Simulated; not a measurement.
A geometry optimisation was started from the structure below. ZrF2(OH)2, start shape: trigonal monopyramidal, O at the apex.

```xyz
7

Zr    -0.3025     0.0000    -0.8966
O     -0.3025     0.0000     1.5969
H     -1.1816     0.0000     2.0069
O      2.1910     0.0000    -0.8966
H      2.6009     0.0000    -0.0175
F     -1.5027     2.0788    -0.8966
F     -1.5027    -2.0788    -0.8966
```
Charge 0, spin multiplicity 1.

Level of theory: PBE0-D3(BJ)/def2-TZVP with def2 ECPs, restricted.

After 14 energy evaluations the energy has fallen by 804.8 kJ/mol and the intended bonds are there, in a shape that is tetrahedral. The end point (C2v): minimum.

Final distances Zr1–O2 1.910 Å, Zr1–O4 1.910 Å, Zr1–F6 1.913 Å, Zr1–F7 1.913 Å; angles at Zr1 109, 109, 109, 109, 109, 112°.

Bonds are judged by distance (1.2 times the sum of covalent radii, 1.32 for bridging hydrogen, 1.5 where pieces are held stiffly; atoms across a flat four-ring of two O, N, S or halogen bridges, and doubly bridged s-block atoms, are not joined).
